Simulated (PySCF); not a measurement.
# Calculated NMR parameters of O=P1(C(F)(F)F)CCC1

```
Formula                               : C4H6F3OP
SMILES                                : O=P1(C(F)(F)F)CCC1
InChI                                 : InChI=1S/C4H6F3OP/c5-4(6,7)9(8)2-1-3-9/h1-3H2
Point group of the computed structure : Cs
Carbon signals                        : 3
Proton signals                        : 4
```

Molfile (atoms numbered from 1):
```
C4H6F3OP
     RDKit          3D

 15 15  0  0  0  0  0  0  0  0999 V2000
    1.1887    0.1791   -2.1610 O   0  0  0  0  0  0  0  0  0  0  0  0
    0.5624    0.0483   -0.8510 P   0  0  0  0  0  5  0  0  0  0  0  0
    1.8032   -0.5598    0.4424 C   0  0  0  0  0  0  0  0  0  0  0  0
    2.8240    0.2939    0.5425 F   0  0  0  0  0  0  0  0  0  0  0  0
    2.2929   -1.7492    0.0863 F   0  0  0  0  0  0  0  0  0  0  0  0
    1.2851   -0.7006    1.6693 F   0  0  0  0  0  0  0  0  0  0  0  0
   -0.9969   -0.8696   -0.4886 C   0  0  0  0  0  0  0  0  0  0  0  0
   -1.4342    0.2700    0.4595 C   0  0  0  0  0  0  0  0  0  0  0  0
   -0.4281    1.3504    0.0022 C   0  0  0  0  0  0  0  0  0  0  0  0
   -0.9427   -1.8615   -0.0469 H   0  0  0  0  0  0  0  0  0  0  0  0
   -1.6019   -0.9162   -1.3942 H   0  0  0  0  0  0  0  0  0  0  0  0
   -2.4756    0.5626    0.3419 H   0  0  0  0  0  0  0  0  0  0  0  0
   -1.2660   -0.0025    1.4996 H   0  0  0  0  0  0  0  0  0  0  0  0
    0.0323    1.9378    0.7926 H   0  0  0  0  0  0  0  0  0  0  0  0
   -0.8476    2.0255   -0.7437 H   0  0  0  0  0  0  0  0  0  0  0  0
  1  2  2  0
  2  3  1  0
  3  4  1  0
  3  5  1  0
  3  6  1  0
  2  7  1  0
  7  8  1  0
  8  9  1  0
  9  2  1  0
  7 10  1  0
  7 11  1  0
  8 12  1  0
  8 13  1  0
  9 14  1  0
  9 15  1  0
M  END
```

[PySCF 2.14: GFN2-xTB structure; PBE0/pcSseg-1 with gauge-including orbitals; in vacuum; single conformer; non-relativistic Hamiltonian; averaged over atoms made equivalent by symmetry, fast rotation or ring inversion]

Chemical shifts δ = σref − σ; 1H (σref 31.72) and 13C (σref 186.93) against TMS; CFCl3 for 19F (σref 170.95); 31P (σref 318.38) against H3PO4; 17O (σref 336.08) against H2O, all at this level.

```tsv
carbon	δC, type	δH (multiplicity)	HMBC from (2–3 bonds)	span of the C tensor (ppm)
C3	131.7, C	–	H10/H14, H11/H15	6
C7/C9	41.2, CH2	H10 2.89 (m); H11 2.89 (m)	H10/H14, H11/H15, H12, H13	75
C8	10.5, CH2	H12 1.92 (m); H13 1.69 (m)	H10/H14, H11/H15	15
```

Other nuclei:
```tsv
atoms	nucleus	environment	δ (ppm)	σ (ppm)
F4/F5/F6	19F	fluorine of a CF3 group	-93.0	263.9
P2	31P	phosphorus bonded to 3 C, O, in a 4-membered ring	15.4	302.9
O1	17O	P=O oxygen	146.7	189.4
```

- δC 131.7: CF3 carbon; 3 electronegative neighbours deshield it.
- δC 41.2: sp3 CH2 bonded to P.
- δC 10.5: sp3 CH2 in a ring; saturated and bonded to C and H only.
- δH 2.89, 2.89: hydrogen on an sp3 CH2 bonded to P.
- δH 1.92, 1.69: hydrogen on an sp3 CH2 in a ring.

Splittings by 19F and 31P in the carbon and heteronuclear signals aren't shown, as no couplings were computed. Shifts are as computed. Against solution values, carbons near 30 ppm lie about +3 ppm off and those near 130 ppm about +5 ppm. Of 1211 compounds with measured shifts, 218 miss one by over three times the rms of a fit or turn the order of signals round; such compounds aren't used in these exercises. Unscaled 19F shifts against computed CFCl3 carry errors that often reach 10 to 50 ppm. Experimental scales use liquid or dissolved standards, which lie at an offset from isolated H2O (liquid H2O: subtract about 36 ppm) and H3PO4. Multiplicities follow the n + 1 count of equivalent neighbours, as no J values were calculated; m marks all less simple cases, F and P coupling included.

Run time: the PBE0/pcSseg-1 NMR shielding run behind this (15 atoms in its input) needed 61 s of wall time on one thread of Arm Neoverse N1, with a peak memory of 0.84 GiB. The host was shared, so the time is rough.
